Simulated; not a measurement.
Species: Cf2+. Configuration: [Rn] 5f8 7p2 (not the ground configuration). Calculated with a radial shooting solver on a logarithmic mesh with Libxc functionals: scalar-relativistic Kohn-Sham, PBEsol, spin-unpolarised, spherical densities, point nucleus.

Normalised radial functions P(r) = r R(r), r in bohr:

r,5s,6p
0.002151,0.2757,0.0099
0.002962,0.3069,0.0161
0.004079,0.3238,0.0261
0.005618,0.3128,0.0415
0.007737,0.2566,0.0644
0.01065,0.1380,0.0959
0.01467,-0.0479,0.1342
0.02021,-0.2730,0.1704
0.0276,-0.4485,0.1836
0.03801,-0.4440,0.1428
0.05235,-0.1353,0.0219
0.07209,0.3859,-0.1514
0.09928,0.6746,-0.2517
0.1367,0.2319,-0.1188
0.1883,-0.6806,0.2061
0.2593,-0.8576,0.3402
0.3542,0.2454,-0.0061
0.4878,1.4545,-0.4720
0.6718,1.4096,-0.3245
0.9252,0.6213,0.4052
1.274,0.1293,0.9274
1.755,0.0114,0.8261
2.416,0.0003,0.4097
3.327,0.0000,0.1145
4.546,0.0000,0.0170
6.26,0.0000,0.0009
8.621,0.0000,0.0000
11.87,0.0000,0.0000

5s: eigenvalue -434.86 eV, 4 radial nodes at r = 0.0136, 0.0572, 0.149, 0.336 bohr, <r> = 0.588 bohr, 90 % of the charge inside 0.828 bohr. 6p: eigenvalue -50.385 eV, 4 radial nodes at r = 0.0546, 0.155, 0.353, 0.784 bohr, <r> = 1.56 bohr, 90 % of the charge inside 2.23 bohr.

Run time: the run behind this needed 0.19 s (wall time) on one thread (processor not recorded).
